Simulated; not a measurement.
## Nudged elastic band run: C2H7FSi

Input:

```yaml
crystal:
  periodic: [false, false, false]
  atoms:
    - { symbol: Si, position_ang: [0.123874, 0.003591, -0.001082] }
    - { symbol: F, position_ang: [0.231961, -0.098496, 1.596006] }
    - { symbol: H, position_ang: [1.502198, 0.099118, -0.517993] }
    - { symbol: C, position_ang: [-0.842652, 1.550952, -0.430154] }
    - { symbol: H, position_ang: [-1.863403, 1.496606, -0.061009] }
    - { symbol: H, position_ang: [-0.382262, 2.436502, -0.00105] }
    - { symbol: H, position_ang: [-0.888367, 1.693577, -1.507284] }
    - { symbol: C, position_ang: [-0.707981, -1.551452, -0.635395] }
    - { symbol: H, position_ang: [-1.703215, -1.666474, -0.213984] }
    - { symbol: H, position_ang: [-0.809355, -1.524582, -1.717775] }
    - { symbol: H, position_ang: [-0.136299, -2.439445, -0.38068] }
basis:
  gaussian: { orbitals: "6-31G*" }
hamiltonian:
  xc: hf
neb:
  order_check: false
  images: 5
  f_tol: 0.03
  max_iterations: 60
  final_atoms:
    - { symbol: Si, position_ang: [0.17871471, 0.01624862, -1.18899165] }
    - { symbol: F, position_ang: [1.26947963, 0.07559342, 1.15356402] }
    - { symbol: H, position_ang: [2.1595102, 0.10108082, 0.94004562] }
    - { symbol: C, position_ang: [-0.99824732, 1.4418228, -0.67770204] }
    - { symbol: H, position_ang: [-1.87650031, 1.42041465, -1.32771896] }
    - { symbol: H, position_ang: [-1.36047722, 1.3401648, 0.34337215] }
    - { symbol: H, position_ang: [-0.5419099, 2.42113616, -0.78631208] }
    - { symbol: C, position_ang: [-0.89650055, -1.4757831, -0.64593928] }
    - { symbol: H, position_ang: [-1.34120315, -1.35126945, 0.33834518] }
    - { symbol: H, position_ang: [-1.72055405, -1.5770485, -1.35633738] }
    - { symbol: H, position_ang: [-0.34781304, -2.41246324, -0.66272556] }
  initial_path:
    images:
      - { positions_ang: [[0.123874, 0.003591, -0.001082], [0.231961, -0.098496, 1.596006], [1.502198, 0.099118, -0.517993], [-0.842652, 1.550952, -0.430154], [-1.863403, 1.496606, -0.061009], [-0.382262, 2.436502, -0.00105], [-0.888367, 1.693577, -1.507284], [-0.707981, -1.551452, -0.635395], [-1.703215, -1.666474, -0.213984], [-0.809355, -1.524582, -1.717775], [-0.136299, -2.439445, -0.38068]] }
      - { positions_ang: [[0.08341758, 0.00232898, -0.00191156], [0.49220841, -0.06579043, 1.55535031], [1.54279572, 0.06573359, -0.22794987], [-0.85571705, 1.54265109, -0.49355751], [-1.88770708, 1.42206871, -0.32639207], [-0.54063411, 2.3946504, 0.05402393], [-0.71816489, 1.76308843, -1.51652096], [-0.76652375, -1.5428847, -0.63011011], [-1.59461615, -1.78999428, -0.06500572], [-1.08920883, -1.42732479, -1.60127047], [-0.14135084, -2.36462999, -0.61705597]] }
      - { positions_ang: [[0.04296115, 0.00106695, -0.00274112], [0.75245581, -0.03308487, 1.51469463], [1.58339345, 0.03234917, 0.06209325], [-0.86878211, 1.53435019, -0.55696101], [-1.91201116, 1.34753142, -0.59177515], [-0.69900622, 2.35279879, 0.10909786], [-0.54796278, 1.83259987, -1.52575792], [-0.8250665, -1.5343174, -0.62482523], [-1.48601729, -1.91351457, 0.08397256], [-1.36906267, -1.33006757, -1.48476593], [-0.14640268, -2.28981498, -0.85343195]] }
      - { positions_ang: [[0.00250473, -0.00019507, -0.00357068], [1.01270322, -0.0003793, 1.47403894], [1.62399117, -0.00103524, 0.35213638], [-0.88184716, 1.52604928, -0.62036452], [-1.93631523, 1.27299413, -0.85715822], [-0.85737833, 2.31094719, 0.16417179], [-0.37776067, 1.9021113, -1.53499488], [-0.88360925, -1.5257501, -0.61954034], [-1.37741844, -2.03703485, 0.23295085], [-1.6489165, -1.23281036, -1.3682614], [-0.15145452, -2.21499998, -1.08980792]] }
      - { positions_ang: [[0.06124139, 0.00528616, -0.398711], [1.09829535, 0.02494494, 1.36721397], [1.80249751, 0.03300345, 0.54810613], [-0.92064722, 1.49797379, -0.63947702], [-1.91637693, 1.3221343, -1.0140118], [-1.02507796, 1.98735306, 0.22390524], [-0.43247708, 2.07511959, -1.28543395], [-0.88790635, -1.50909443, -0.62833999], [-1.36534667, -1.80844638, 0.26808229], [-1.67279568, -1.3475564, -1.36428673], [-0.21690736, -2.28082106, -0.94744713]] }
      - { positions_ang: [[0.11997805, 0.01076739, -0.79385133], [1.18388749, 0.05026918, 1.26038899], [1.98100385, 0.06704214, 0.74407587], [-0.95944727, 1.46989829, -0.65858953], [-1.89643862, 1.37127447, -1.17086538], [-1.19277759, 1.66375893, 0.28363869], [-0.48719349, 2.24812787, -1.03587301], [-0.89220345, -1.49243877, -0.63713964], [-1.35327491, -1.57985791, 0.30321373], [-1.69667487, -1.46230245, -1.36031206], [-0.2823602, -2.34664215, -0.80508634]] }
      - { positions_ang: [[0.17871471, 0.01624862, -1.18899165], [1.26947963, 0.07559342, 1.15356402], [2.1595102, 0.10108082, 0.94004562], [-0.99824732, 1.4418228, -0.67770204], [-1.87650031, 1.42041465, -1.32771896], [-1.36047722, 1.3401648, 0.34337215], [-0.5419099, 2.42113616, -0.78631208], [-0.89650055, -1.4757831, -0.64593928], [-1.34120315, -1.35126945, 0.33834518], [-1.72055405, -1.5770485, -1.35633738], [-0.34781304, -2.41246324, -0.66272556]] }
```

Launched with:

```bash
$ dft run input.yaml --threads 1 --pin off --max-ram 2048MiB --backend cpu --events-out ev --progress --plain --runs-dir out
```

Output, in part (warnings, iteration lines, the closing report on the highest movable image, with atoms numbered from 0):

```
NEB end point (image 0): max|allowed force component| = 7.871e-3 eV/Å (the criterion of neb.relax_end_points is 1.000e-2)
NEB end point (image 6): max|allowed force component| = 2.296e-2 eV/Å (the criterion of neb.relax_end_points is 1.000e-2)
NEB iter   1: max|band force component| = 5.575e0 eV/Å  barrier→ = 5.9994 eV  barrier← = 2.0003 eV  Δτ_max = 0.2000 Å  (229 SCF iters)
NEB iter   2: max|band force component| = 3.162e0 eV/Å  barrier→ = 4.9483 eV  barrier← = 0.9492 eV  Δτ_max = 0.2000 Å  (151 SCF iters)
NEB iter   3: max|band force component| = 1.870e0 eV/Å  barrier→ = 4.6267 eV  barrier← = 0.6276 eV  Δτ_max = 0.1961 Å  (153 SCF iters)
NEB iter   4: max|band force component| = 1.897e0 eV/Å  barrier→ = 4.3887 eV  barrier← = 0.3896 eV  Δτ_max = 0.2000 Å  (148 SCF iters)
NEB iter   5: max|band force component| = 1.209e0 eV/Å  barrier→ = 4.1229 eV  barrier← = 0.1238 eV  Δτ_max = 0.1986 Å  (151 SCF iters)
NEB iter   6: max|band force component| = 6.551e-1 eV/Å  barrier→ = 5.1691 eV  barrier← = 1.1700 eV  Δτ_max = 0.1467 Å  (154 SCF iters)
NEB iter   7: max|band force component| = 3.552e0 eV/Å  barrier→ = 4.7273 eV  barrier← = 0.7282 eV  CI = image 3  Δτ_max = 0.1987 Å  (151 SCF iters)
NEB iter   8: max|band force component| = 2.937e0 eV/Å  barrier→ = 4.9946 eV  barrier← = 0.9955 eV  CI = image 3  Δτ_max = 0.1751 Å  (160 SCF iters)
NEB iter   9: max|band force component| = 4.153e-1 eV/Å  barrier→ = 4.9588 eV  barrier← = 0.9596 eV  CI = image 3  Δτ_max = 0.0615 Å  (149 SCF iters)
NEB iter  10: max|band force component| = 1.993e-1 eV/Å  barrier→ = 4.9400 eV  barrier← = 0.9409 eV  CI = image 3  Δτ_max = 0.0713 Å  (142 SCF iters)
NEB iter  11: max|band force component| = 1.157e-1 eV/Å  barrier→ = 4.9335 eV  barrier← = 0.9343 eV  CI = image 3  Δτ_max = 0.1973 Å  (148 SCF iters)
NEB iter  12: max|band force component| = 3.075e-1 eV/Å  barrier→ = 4.9244 eV  barrier← = 0.9253 eV  CI = image 3  Δτ_max = 0.0997 Å  (148 SCF iters)
NEB iter  13: max|band force component| = 1.505e-1 eV/Å  barrier→ = 4.9197 eV  barrier← = 0.9206 eV  CI = image 3  Δτ_max = 0.1971 Å  (154 SCF iters)
NEB iter  14: max|band force component| = 1.818e-1 eV/Å  barrier→ = 4.9117 eV  barrier← = 0.9126 eV  CI = image 3  Δτ_max = 0.0996 Å  (153 SCF iters)
NEB iter  15: max|band force component| = 1.863e-1 eV/Å  barrier→ = 4.9079 eV  barrier← = 0.9088 eV  CI = image 3  Δτ_max = 0.0500 Å  (155 SCF iters)
NEB iter  16: max|band force component| = 5.560e-2 eV/Å  barrier→ = 4.9063 eV  barrier← = 0.9072 eV  CI = image 3  Δτ_max = 0.0998 Å  (159 SCF iters)
NEB iter  17: max|band force component| = 5.923e-2 eV/Å  barrier→ = 4.9058 eV  barrier← = 0.9066 eV  CI = image 3  Δτ_max = 0.0499 Å  (157 SCF iters)
NEB iter  18: max|band force component| = 4.476e-2 eV/Å  barrier→ = 4.9056 eV  barrier← = 0.9065 eV  CI = image 3  Δτ_max = 0.0499 Å  (159 SCF iters)
NEB iter  19: max|band force component| = 2.076e-2 eV/Å  barrier→ = 4.9053 eV  barrier← = 0.9062 eV  CI = image 3  Δτ_max = 0.0000 Å  (321 SCF iters)
Total energy: -12736.86603901 eV, -468.0711935756 hartree
Atom 0 at     0.301107     0.026899    -0.457805 Å, force    -0.002187    -0.001285    -0.000040 eV/Å
Atom 1 at     0.690024    -0.128283     1.429761 Å, force     0.002094     0.002349     0.001199 eV/Å
Atom 2 at     1.533380    -0.044418     0.658592 Å, force    -0.000127    -0.000742     0.002610 eV/Å
Atom 3 at    -0.853914     1.522381    -0.520308 Å, force    -0.009359     0.005878     0.000886 eV/Å
Atom 4 at    -1.710116     1.381641     0.135495 Å, force     0.000832    -0.003600     0.000551 eV/Å
Atom 5 at    -0.350385     2.439300    -0.234666 Å, force     0.005668    -0.001439     0.000281 eV/Å
Atom 6 at    -1.238580     1.658083    -1.529835 Å, force     0.001713    -0.001267    -0.002813 eV/Å
Atom 7 at    -0.789113    -1.483894    -0.780007 Å, force     0.003801    -0.003309    -0.003926 eV/Å
Atom 8 at    -1.670971    -1.476869    -0.143726 Å, force     0.000945     0.001542     0.001605 eV/Å
Atom 9 at    -1.133851    -1.482790    -1.812914 Å, force    -0.002448     0.000883     0.000183 eV/Å
Atom 10 at    -0.253082    -2.412153    -0.614987 Å, force    -0.000933     0.000991    -0.000536 eV/Å
Dipole moment:    -0.174409     0.017749    -0.244570 e Å
```

It converged. The profile has 2 maxima (images 3, 5) with wells between them (image 4): this band takes more than one step, which may be the mechanism or a detour left from its start path. Neighbouring images differ by up to 3.2 eV, so the band resolves the path poorly. A vibrational analysis at the climbing image gives one clearly imaginary mode, 1762i cm⁻¹: a first-order saddle point. The orbitals stay closed-shell, which can raise the energy where a bond breaks towards radicals; this wasn't checked here.

Final band (atoms are numbered from 1 in the order of the input):

```csv
image,path coordinate (Å),energy (eV),Si1–F2 (Å),Si1–H3 (Å),F2–H3 (Å)
0,0.00,0.00,1.60,1.48,2.47
1,0.63,0.11,1.60,1.47,2.36
2,1.25,1.69,1.65,1.48,1.80
3,1.88,4.91,1.93,1.66,1.15
4,3.38,4.00,2.63,2.96,0.92
5,4.89,4.02,2.67,2.95,0.92
6,6.40,4.00,2.58,2.91,0.92
```

Run time: 110 s on 1 thread of Arm Neoverse V2, with other jobs on the host, peak memory 0.14 GiB.
